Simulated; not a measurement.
Charge is removed step by step from the 7s down level of Db, starting from [Rn] 5f14 6d3 7s(up 1, down 1). Calculated with a radial shooting solver on a logarithmic mesh with Libxc functionals: scalar-relativistic Kohn-Sham, PBE, spin-polarised, spherical densities, finite nucleus; open shells are filled with parallel spins first (spin-orbit coupling, left out, can overturn this in heavy ions); Fermi nuclear charge, rms radius 5.96 fm (estimated from 0.836 A^(1/3) + 0.57 fm).

\begin{tabular}{lrrr}
removed (e) & E - E(0) (eV) & eigenvalue (eV) & E minus straight line (eV) \\ \hline
0 & 0.000 & -5.479 & 0.000 \\
0.1 & 0.575 & -6.025 & -0.257 \\
0.2 & 1.205 & -6.580 & -0.459 \\
0.3 & 1.890 & -7.144 & -0.605 \\
0.4 & 2.633 & -7.716 & -0.695 \\
0.5 & 3.433 & -8.297 & -0.727 \\
0.6 & 4.291 & -8.889 & -0.700 \\
0.7 & 5.210 & -9.491 & -0.613 \\
0.8 & 6.189 & -10.098 & -0.466 \\
0.9 & 7.227 & -10.684 & -0.259 \\
1 & 8.318 & -11.055 & 0.000 \\
\end{tabular}

Removing the whole electron costs 8.318 eV by Delta-SCF, against 5.479 eV from minus the eigenvalue at the starting occupation. Slater's transition state (half an electron removed) gives 8.297 eV. Integrating minus the eigenvalue over the occupation (Janak's theorem) gives 8.322 eV. In this scalar-relativistic scheme the density is built from large components alone, so the theorem holds only approximately. The mean slope of the eigenvalue, de/dn, is 5.58 eV per electron.

Timing: 11 timed runs behind this took 0.28 to 0.3 s of wall time each (median 0.29 s), on one thread (processor not recorded).
